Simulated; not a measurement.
A set of 12 reactions (redistribution), with CCSD(T)/CBS values in kJ/mol:

| reaction | ΔE |
| --- | --- |
| `P[SiH]1CC1` + `CC[SiH2]Br` → `Br[SiH]1CC1` + `CC[SiH2]P` | 13.7 |
| `C=N[SiH](N)Cl` + `N[SiH2][SiH](N)O` → `N[Si@H](Cl)[Si@@H](N)O` + `C=N[SiH2]N` | -8.0 |
| `C[O][GeH2][C]#N` + `OC(F)[SiH3]` → `C[O][GeH3]` + `N#CC(O)(F)[SiH3]` | 52.4 |
| `[OH][Al]([F])[CH2][SiH3]` + `[AlH2][SiH2]O[SiH3]` → `[OH][Al]([F])[O][SiH3]` + `[AlH2][SiH2]C[SiH3]` | -55.4 |
| `[NH2][SbH2]` + `C[SiH](C)CO` → `[NH2][SbH][CH2]O` + `C[SiH2]C` | 4.6 |
| `B[SiH](F)Cl` + `[OH][Cd][Cl]` → `B[SiH](O)F` + `[Cl][Cd][Cl]` | -114.5 |
| `[SeH][SiH]1BO1` + `FB[SiH3]` → `FB[SeH]` + `[SiH3][SiH]1BO1` | -35.1 |
| `[NH2][Hf]([F])([F])[Cl]` + `N=C(N)[SeH]` → `[NH2][Hf]([NH2])([F])[F]` + `N=C(Cl)[SeH]` | 144.2 |
| `[OH][Ti]([OH])([OH])[Cl]` + `CC1=CC(C(F)(F)F)=[O+][Ti-]([Cl])([Cl])([Cl])[O]1` → `CC1=CC(C(F)(F)F)=[O+][Ti-]([OH])([OH])([Cl])[O]1` + `[OH][Ti]([Cl])([Cl])[Cl]` | -16.1 |
| `[CH3][GeH]([F])[CH2]F` + `C#C[SiH2]F` → `[CH3][GeH2][F]` + `C#C[SiH](F)CF` | -6.2 |
| `CC[O][GeH]([O]C)[O]C` + `[F][Ti]([F])([F])[F]` → `C[O][GeH]([F])[O]C` + `CC[O][Ti]([F])([F])[F]` | -19.3 |
| `[SbH2][TeH]` + `C[SiH](N)Cl` → `C[SiH](N)[TeH]` + `[Cl][SbH2]` | 72.3 |

Computed with an electronic-structure code on PBE0-D4/def2-TZVP structures; ΔE is electronic, products minus reactants. CCSD(T)/CBS adds triple-zeta CCSD(T) − MP2 to the extrapolated MP2 energy (def2 sets, frozen cores). This one scheme is used for every species. DFT in def2-TZVPP. B3LYP here is the variant with VWN-RPA as its local correlation; programs differ in this. def2 core potentials past Kr. For Br, Cd, Ge, Hf, Sb, Se, Te, Ti outer-core shells are correlated without core-valence functions, which leaves a few kJ/mol of doubt a bond. Scalar relativity is left out up to krypton. One conformer a species, not always the lowest.

(1) Give the mean, mean absolute and largest difference (level minus CCSD(T)/CBS, kJ/mol) for: r2SCAN-D4, PBE0-D4, B3LYP-D4, ωB97X-V, ωB97M-V, PBE, r2SCAN, PBE0, B3LYP, HF/def2-TZVPP, MP2/def2-TZVPP, SCS-MP2/def2-QZVPP, HF/CBS(def2), MP2/CBS(def2). (An estimate is asked.)

The largest T1 diagnostic in the set is 0.024, for `[OH][Ti]([Cl])([Cl])[Cl]` (customary mark 0.02).

CCSD(T)/CBS is a level of theory with its own doubt, and the functionals carry their triple-zeta basis error, so these figures describe this set and don't rank the functionals.

## Answers

(1) The program gave:
| level | mean | mean absolute | largest |
| --- | --- | --- | --- |
| r2SCAN-D4 | 0.5 | 4.9 | -11.7 |
| PBE0-D4 | 0.4 | 4.1 | -10.8 |
| B3LYP-D4 | 0.5 | 3.0 | -7.9 |
| ωB97X-V | 1.2 | 3.5 | 8.2 |
| ωB97M-V | 1.0 | 3.2 | 8.2 |
| PBE | 0.5 | 4.7 | 15.9 |
| r2SCAN | 0.6 | 4.7 | -11.1 |
| PBE0 | 0.7 | 3.3 | 10.1 |
| B3LYP | 1.3 | 3.3 | 14.4 |
| HF/def2-TZVPP | 3.0 | 9.7 | -33.4 |
| MP2/def2-TZVPP | 0.7 | 2.1 | 4.5 |
| SCS-MP2/def2-QZVPP | 0.5 | 1.6 | 3.9 |
| HF/CBS(def2) | 2.9 | 9.5 | -32.4 |
| MP2/CBS(def2) | 0.1 | 1.8 | -4.2 |

Wall times of runs on species here (3 to 20 atoms): PBE0-D4/def2-TZVPP single point (48 runs), 1.1 to 14 s each on 2 to 11 threads, plus one NVIDIA H100 GPU for 6 of the runs; r2SCAN-D4/def2-TZVPP single point (48 runs), 1.8 to 12 s each on 2 to 11 threads, plus one NVIDIA H100 GPU for 6 of the runs; wB97X-V/def2-TZVPP single point (48 runs), 2.6 to 13 s each on 2 to 11 threads, plus one NVIDIA H100 GPU for 6 of the runs; CCSD(T)/def2-QZVPP single point (2 runs), 8.5 to 24 s each on 2 threads, plus one NVIDIA H100 GPU for one of the runs; PBE0-D4/def2-TZVP relaxation (48 runs), 7 s to 2.8 min each on 2 to 11 threads, plus one NVIDIA H100 GPU for 7 of the runs; PBE0-D4/def2-TZVP vibrational analysis (35 runs), 10 s to 5.2 min each on 2 to 4 threads, plus one NVIDIA H100 GPU for 2 of the runs. They ran on various AMD EPYC, Arm Neoverse and Intel Xeon processors (where recorded). Some hosts and some GPUs were shared, so the times are rough. The program was a development build.
